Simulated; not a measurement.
Values are calculated unless marked as measured or tabulated.
Kinetic energies: the exact non-interacting value of the Kohn-Sham orbitals and orbital-free approximations, as 100 (|E| - |E exact|)/|E exact|, negative where the magnitude is too small. Species: O+ [He] 2s2 2p3; B2+ [He] 2s1; Gd3+ [Xe] 4f7; K4+ [Ne] 3s2 3p3; Kr3+ [Ar] 3d10 4s2 4p3. Code: a radial shooting solver on a logarithmic mesh with Libxc functionals. Model: non-relativistic Kohn-Sham, PBE, spin-polarised, spherical densities, point nucleus. Every spin shell is full or empty, so the densities are truly spherical. Functionals are evaluated on that one density, not self-consistently.

functional            O+      B2+     Gd3+      K4+     Kr3+
exact (hartree)  74.3334  23.3362  10819.0  593.953  2749.23
Thomas-Fermi       -8.93    -9.97    -4.99    -7.04    -5.88
von Weizsacker    -21.34    -4.96   -61.70   -41.69   -53.56
TF + vW           +69.73   +85.07   +33.31   +51.26   +40.55
TF + vW/5          +6.80    +9.04    +2.67    +4.62    +3.40
LC94               +0.13    +0.39    -0.01    +0.14    +0.03
Thakkar            +0.18    +0.62    -0.73    -0.12    -0.48
Pearson            -2.98    -3.94    -0.92    -1.45    -1.08
DePristo-Kress     -0.61    -0.12    -0.20    +0.06    -0.08
Ernzerhof          +1.20    +3.37    -0.49    +0.02    -0.38

Run times: 5 timed runs behind this took 0.09 to 0.29 s of wall time each (median 0.14 s), on one thread (processor not recorded).
